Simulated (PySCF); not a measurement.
C$_{2}$H$_{5}$S, doublet, at a GFN2-xTB geometry; TPSS/6-31G in PySCF.

The PySCF input:
```python
from pyscf import gto, scf, dft

mol = gto.Mole()
mol.atom = '''
    C     1.61539525    0.63943463   -0.03512315
    C     0.21878868    0.89346518    0.00021965
    S    -0.81137019   -0.79030408    0.02102048
    H    -1.99136572   -0.17871072   -0.04841009
    H    -0.12927624    1.36835515    0.91318129
    H    -0.17336809    1.36397293   -0.89715921
    H     2.16151512    0.45934979    0.87196639
    H     2.10931445    0.43449933   -0.96648507
'''
mol.basis = '6-31g'
mol.spin = 1
mol.verbose = 5
mol.build()

mf = dft.UKS(mol)
mf.xc = 'tpss'
mf.kernel()
mf.analyze()
```

It wrote (shortened):

```
PySCF version 2.14.0

[INPUT] verbose = 5
[INPUT] max_memory = 4000
[INPUT] num. atoms = 8
[INPUT] num. electrons = 33
[INPUT] charge = 0
[INPUT] spin (= nelec alpha-beta = 2S) = 1
[INPUT] symmetry False subgroup None
[INPUT] Mole.unit = angstrom
[INPUT] Symbol           X                Y                Z      unit          X                Y                Z       unit  Magmom
[...]
[INPUT] ---------------- BASIS SET ----------------
[INPUT] l, kappa, [nprim/nctr], expnt,             c_1 c_2 ...
[INPUT] C
[...]
                                457.36951         0.0140373
                                103.94869         0.0688426
                                29.210155         0.2321844
                                9.286663          0.4679413
                                3.163927          0.362312
[...]
                                1.8812885         -0.1608542
                                0.5442493         1.1434564
[...]
                                1.8812885         0.316424
                                0.5442493         0.7443083
[...]
[INPUT] H
[...]
                                2.8253937         0.23472695
                                0.6401217         0.81375733
[...]
[INPUT] S
[...]
                                3301.49           0.01423
                                754.146           0.069696
                                212.711           0.238487
                                67.9896           0.483307
                                23.0515           0.338074
[...]
                                100.71            -0.031693
                                32.1599           -0.113317
                                11.8079           0.05609
                                4.6311            0.592255
                                1.87025           0.455006
[...]
                                0.922167          0.066957
                                0.341287          1.05451
[...]
                                100.71            0.030681
                                32.1599           0.130452
                                11.8079           0.327205
                                4.6311            0.452851
                                1.87025           0.256042
[...]
                                0.922167          0.310263
                                0.341287          0.754483
[...]
nuclear repulsion = 97.4524269551136
number of shells = 27
number of NR pGTOs = 110
number of NR cGTOs = 41
basis = 6-31g
ecp = {}

******** <class 'pyscf.dft.uks.UKS'> ********
method = UKS
initial guess = minao
damping factor = 0
level_shift factor = 0
DIIS = <class 'pyscf.scf.diis.CDIIS'>
diis_start_cycle = 1
diis_space = 8
diis_damp = 0
SCF conv_tol = 1e-09
SCF conv_tol_grad = None
SCF max_cycles = 50
direct_scf = True
direct_scf_tol = 1e-13
number electrons alpha = 17  beta = 16
XC library pyscf.dft.libxc version 7.1.2
    S. Lehtola, C. Steigemann, M. J. T. Oliveira, and M. A. L. Marques,  SoftwareX 7, 1–5 (2018)
XC functionals = tpss
    J. Tao, J. P. Perdew, V. N. Staroverov, and G. E. Scuseria,  Phys. Rev. Lett. 91, 146401 (2003)
    J. P. Perdew, J. Tao, V. N. Staroverov, and G. E. Scuseria,  J. Chem. Phys. 120, 6898 (2004)
    J. Tao, J. P. Perdew, V. N. Staroverov, and G. E. Scuseria,  Phys. Rev. Lett. 91, 146401 (2003)
    J. P. Perdew, J. Tao, V. N. Staroverov, and G. E. Scuseria,  J. Chem. Phys. 120, 6898 (2004)
radial grids:
    Treutler-Ahlrichs [JCP 102, 346 (1995); DOI:10.1063/1.469408] (M4) radial grids

becke partition: Becke, JCP 88, 2547 (1988); DOI:10.1063/1.454033
pruning grids: <function nwchem_prune>
grids dens level: 3
symmetrized grids: False
atomic radii adjust function: <function treutler_atomic_radii_adjust>
small_rho_cutoff = 0
Set gradient conv threshold to 3.16228e-05
atom C rad-grids = 75, ang-grids = [ 50  50  50  50  50  50  50  50  50  50  50  50  50  50  50  50  50  50
  50  50  50  50  86  86  86  86  86  86  86  86  86  86 266 266 266 266
 266 266 302 302 302 302 302 302 302 302 302 302 302 302 302 302 302 302
 302 302 302 302 266 266 266 266 266 266 266 266 266 266 266 266 266 266
 266 266 266]
atom S rad-grids = 80, ang-grids = [ 50  50  50  50  50  50  50  50  50  50  50  50  50  50  50  50  50  50
  50  50  50  50  50  50  86  86  86  86  86  86  86  86  86  86  86  86
  86 350 350 350 350 350 350 350 350 350 434 434 434 434 434 434 434 434
 434 434 434 434 434 434 434 434 434 434 350 350 350 350 350 350 350 350
 350 350 350 350 350 350 350 350]
atom H rad-grids = 50, ang-grids = [ 50  50  50  50  50  50  50  50  50  50  50  50  50  50  50  86  86  86
  86 266 266 266 266 266 302 302 302 302 302 302 302 302 302 302 302 302
 302 266 266 266 266 266 266 266 266 266 266 266 266 266]
tot_boxes 2304, boxes in each direction [14 10 10]
Padding 4 grids
tot grids = 96160
nelec by numeric integration = [16.49425164 16.49425164]
E1 = -846.7614908812498  E2 = 271.9488398537399  Ecoul = 310.18486724134624  Exc = -38.23602738760635
init E= -477.360224072396
cond(S) = 464.01009134186324

  alpha mo_energy =
[-8.83983514e+01 -1.01002063e+01 -1.00946296e+01 -7.79977523e+00
 -5.77603414e+00 -5.77445676e+00 -5.77364308e+00 -8.08790602e-01
 -7.10937126e-01 -6.12476452e-01 -5.02303096e-01 -4.57360842e-01
 -4.19479813e-01 -3.97891177e-01 -3.60653579e-01 -2.70880434e-01
 -2.09707089e-01 -4.71934506e-02  2.59118314e-02  6.20683856e-02
  7.64551719e-02  9.61117292e-02  1.66662854e-01  1.96531252e-01
  2.95525773e-01  3.16388425e-01  3.29421421e-01  3.83630069e-01
  4.46950482e-01  5.19614070e-01  5.21421289e-01  5.75594575e-01
  6.07405221e-01  7.16678607e-01  7.65556446e-01  8.38824268e-01
  8.70015355e-01  8.85954407e-01  9.27544248e-01  1.01932670e+00
  1.21709276e+00]
  beta  mo_energy =
[-8.83983514e+01 -1.01002063e+01 -1.00946296e+01 -7.79977523e+00
 -5.77603414e+00 -5.77445676e+00 -5.77364308e+00 -8.08790602e-01
 -7.10937126e-01 -6.12476452e-01 -5.02303096e-01 -4.57360842e-01
[...]
converged SCF energy = -477.317097735452  <S^2> = 0.75593119  2S+1 = 2.0059224
Total Energy =                        -477.317097735452251
[...]
0 C 3py          0.00578  -0.01226   0.07040  -0.07608  -0.00349
0 C 3pz          0.41628  -0.04691  -0.01163  -0.00165  -0.35281
1 C 1s          -0.00022  -0.00274   0.00257   0.00079   0.00002
1 C 2s          -0.00100   0.08228  -0.26911   0.03697  -0.00152
1 C 3s          -0.03614  -0.36115   0.13673   0.19670   0.00211
1 C 2px         -0.02357  -0.17460   0.06402   0.04444   0.00334
1 C 2py          0.00581   0.09557  -0.14806   0.00897   0.00121
1 C 2pz         -0.17480   0.01913  -0.00084   0.00161   0.21566
1 C 3px          0.03981   0.29411   0.10120  -0.06769   0.01543
1 C 3py          0.00753  -0.02268   0.16366  -0.14354   0.00600
1 C 3pz          0.17417  -0.03198  -0.00775   0.00702   0.40289
2 S 1s           0.00000   0.00013   0.00000  -0.00001   0.00001
2 S 2s          -0.00002  -0.00089  -0.00012   0.00018  -0.00006
2 S 3s           0.00224   0.03405   0.04213  -0.01385   0.00236
2 S 4s           0.00999   0.00455   0.09925  -0.05237  -0.00253
2 S 2px          0.00017   0.00189   0.00173  -0.00061   0.00008
2 S 2py         -0.00008  -0.00098  -0.00059   0.00047  -0.00005
2 S 2pz          0.00019   0.00004   0.00008  -0.00004   0.00044
2 S 3px         -0.00681  -0.07298  -0.09117   0.03395  -0.00377
2 S 3py          0.00011   0.01532   0.03816  -0.00223   0.00228
2 S 3pz          0.00830  -0.00459  -0.00459   0.00161  -0.01294
2 S 4px          0.01577   0.16039   0.10220  -0.05935   0.00407
2 S 4py         -0.00269  -0.05703   0.02506   0.02176  -0.00188
2 S 4pz          0.04336  -0.00125   0.00269  -0.00253  -0.02024
3 H 1s          -0.00708  -0.08594  -0.09186   0.03550  -0.00490
3 H 2s           0.03025   0.34015   0.40427  -0.16137   0.01953
4 H 1s           0.14835  -0.16085   0.18628  -0.01130  -0.11709
4 H 2s          -0.36937   0.28142  -0.47513   0.06267   0.33742
5 H 1s          -0.16821  -0.13169   0.18885  -0.00879   0.11710
5 H 2s           0.39153   0.21155  -0.48287   0.05606  -0.33839
6 H 1s           0.21362   0.09804   0.06643   0.20640   0.16049
6 H 2s          -0.41045  -0.27569  -0.17354  -0.33705  -0.37496
7 H 1s          -0.18447   0.14287   0.08160   0.19884  -0.16243
7 H 2s           0.33003  -0.36039  -0.20178  -0.32143   0.37602
               #41
0 C 1s          -0.00179
0 C 2s           0.04601
0 C 3s          -0.38783
0 C 2px         -0.12102
0 C 2py          0.01669
0 C 2pz          0.00451
0 C 3px          0.08975
0 C 3py         -0.00326
0 C 3pz         -0.00161
1 C 1s           0.00449
1 C 2s          -0.03977
1 C 3s           0.84181
1 C 2px         -0.09441
1 C 2py          0.05202
1 C 2pz          0.00179
1 C 3px          0.00520
1 C 3py         -0.15483
1 C 3pz         -0.00664
2 S 1s          -0.00018
2 S 2s           0.00117
2 S 3s          -0.00004
2 S 4s          -0.03093
2 S 2px          0.00107
2 S 2py          0.00121
2 S 2pz         -0.00004
2 S 3px          0.02153
2 S 3py          0.01385
2 S 3pz          0.00025
2 S 4px          0.10794
2 S 4py          0.04437
2 S 4pz         -0.00080
3 H 1s           0.01197
3 H 2s          -0.03012
4 H 1s          -0.00353
4 H 2s           0.15259
5 H 1s          -0.00377
5 H 2s           0.15331
6 H 1s           0.00873
6 H 2s          -0.08505
7 H 1s           0.01081
7 H 2s          -0.08949

To work with the spin densities directly, `use mulliken_meta_spin()` only printing them here.

 ** Mulliken spin pop alpha/beta on meta-lowdin orthogonal AOs **
 ** Mulliken Spin Density (per AO)  **
spin_pop of  0 C 1s       -0.00001
spin_pop of  0 C 2s        0.04469
spin_pop of  0 C 3s       -0.00059
spin_pop of  0 C 2px       0.06362
spin_pop of  0 C 2py       0.78180
spin_pop of  0 C 2pz       0.02272
spin_pop of  0 C 3px       0.00017
spin_pop of  0 C 3py       0.00493
spin_pop of  0 C 3pz      -0.00029
spin_pop of  1 C 1s        0.00000
spin_pop of  1 C 2s       -0.00936
spin_pop of  1 C 3s        0.00007
spin_pop of  1 C 2px      -0.02618
spin_pop of  1 C 2py      -0.04214
spin_pop of  1 C 2pz      -0.00460
spin_pop of  1 C 3px       0.00006
spin_pop of  1 C 3py       0.00018
spin_pop of  1 C 3pz       0.00008
spin_pop of  2 S 1s        0.00000
spin_pop of  2 S 2s        0.00000
spin_pop of  2 S 3s        0.00802
spin_pop of  2 S 4s       -0.00005
spin_pop of  2 S 2px       0.00000
spin_pop of  2 S 2py       0.00002
spin_pop of  2 S 2pz      -0.00000
spin_pop of  2 S 3px       0.04517
spin_pop of  2 S 3py       0.13463
spin_pop of  2 S 3pz       0.00043
spin_pop of  2 S 4px       0.00043
spin_pop of  2 S 4py       0.00035
spin_pop of  2 S 4pz      -0.00018
spin_pop of  3 H 1s        0.00485
spin_pop of  3 H 2s        0.00028
spin_pop of  4 H 1s        0.01277
spin_pop of  4 H 2s        0.00009
spin_pop of  5 H 1s        0.01482
spin_pop of  5 H 2s        0.00011
spin_pop of  6 H 1s       -0.02865
spin_pop of  6 H 2s        0.00019
spin_pop of  7 H 1s       -0.02863
spin_pop of  7 H 2s        0.00019
 ** Mulliken Spin Density (per atom)  **
spin density of  0 C =      0.91704
spin density of  1 C =     -0.08189
spin density of  2 S =      0.18883
spin density of  3 H =      0.00512
spin density of  4 H =      0.01287
spin density of  5 H =      0.01493
spin density of  6 H =     -0.02846
spin density of  7 H =     -0.02844
 ** Mulliken pop alpha/beta on meta-lowdin orthogonal AOs **
 ** Mulliken pop       alpha | beta **
In total            17.00000 | 16.00000
 ** Mulliken atomic charges   ( Nelec_alpha | Nelec_beta ) **
charge of  0C =     -0.20092  (     3.55898      2.64194 )
charge of  1C =     -0.20832  (     3.06322      3.14511 )
charge of  2S =     -0.16968  (     8.17925      7.99043 )
charge of  3H =      0.08314  (     0.46099      0.45587 )
charge of  4H =      0.12840  (     0.44223      0.42936 )
charge of  5H =      0.12795  (     0.44349      0.42856 )
charge of  6H =      0.11964  (     0.42595      0.45441 )
charge of  7H =      0.11979  (     0.42589      0.45433 )
Dipole moment(X, Y, Z, Debye):  0.19876,  2.11697, -0.08253
```
